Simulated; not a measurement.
Species: Ts+. Configuration: [Rn] 5f14 6d(3/2: 4, 5/2: 5) 7s2 7p5 (not the ground configuration).

All-electron calculation, Dirac Kohn-Sham, PBEsol, spin-unpolarised, spherical densities, point nucleus; open shells fill j = l - 1/2 first. Program: a radial shooting solver on a logarithmic mesh with Libxc functionals.

Energy parts (eV):
part                       energy
total                 -1464687.10
kinetic                2314069.68
electron-nucleus      -4266546.63
Hartree                 508593.08
exchange-correlation    -20803.23

Orbitals (lengths in bohr, moments of r in powers of bohr; r(max) is where P^2 peaks; r(90%) holds 90 % of the orbital's charge):
orbital  occ.  eigenvalue (eV)    r(max)       <r>      <r^4>  r(90%)
1s1/2       2        -219075.7  0.004493  0.008829  4.451e-08  0.0171
2s1/2       2        -45615.48   0.03121   0.03631  5.153e-06  0.0593
2p1/2       2        -44172.31   0.01966   0.02788  2.652e-06  0.0497
2p3/2       4        -29997.37   0.03281   0.04239  9.606e-06  0.0692
3s1/2       2        -12352.85   0.09109   0.09747  0.0001904   0.146
3p1/2       2        -11731.91   0.08271   0.09005  0.0001537   0.139
3p3/2       4        -8271.146    0.1080    0.1160  0.0003874   0.174
3d3/2       4        -7450.888   0.08130   0.09855  0.0002305   0.154
3d5/2       6        -6903.898   0.08724    0.1053  0.0002871   0.162
4s1/2       2        -3626.041    0.2026    0.2097   0.003576   0.301
4p1/2       2        -3335.417    0.1974    0.2056   0.003450   0.300
4p3/2       4        -2334.110    0.2434    0.2523   0.007572   0.364
4d3/2       4        -1930.944    0.2293    0.2432   0.007045   0.359
4d5/2       6        -1780.152    0.2406    0.2550   0.008411   0.375
4f5/2       6        -1252.907    0.1952    0.2338   0.006630   0.355
4f7/2       8        -1207.893    0.2000    0.2393   0.007195   0.362
5s1/2       2        -1001.894    0.4018    0.4119    0.05011   0.580
5p1/2       2        -872.5637    0.4053    0.4182    0.05446   0.593
5p3/2       4        -575.8997    0.4899    0.5074     0.1170   0.717
5d3/2       4        -402.2207    0.5025    0.5310     0.1478   0.763
5d5/2       6        -362.3324    0.5249    0.5558     0.1772   0.798
5f5/2       6        -154.3507    0.5519    0.6201     0.3144   0.924
5f7/2       8        -145.2092    0.5635    0.6345     0.3450   0.945
6s1/2       2        -219.1984    0.7805    0.8177     0.7652    1.14
6p1/2       2        -170.3092    0.8147    0.8642     0.9764    1.22
6p3/2       4        -100.5118     1.002     1.077      2.377    1.52
6d3/2       4         -45.1455     1.144     1.293      5.444    1.88
6d5/2       5         -38.6904     1.207     1.374      7.030    2.00
7s1/2       2         -34.4434     1.650     1.821      19.76    2.59
7p1/2       2         -21.7808     1.846     2.100      36.82    3.03
7p3/2       3         -12.4132     2.433     2.810      120.5    4.08

The highest occupied level is 7p3/2 at -12.413 eV. Summed over all electrons, <r^2> = 84.61 bohr^2, which gives a Langevin (diamagnetic) susceptibility term of -67 x 10^-6 cm^3/mol.

Time and hardware: the calculation behind this took 0.27 s (wall time) on one thread (processor not recorded).
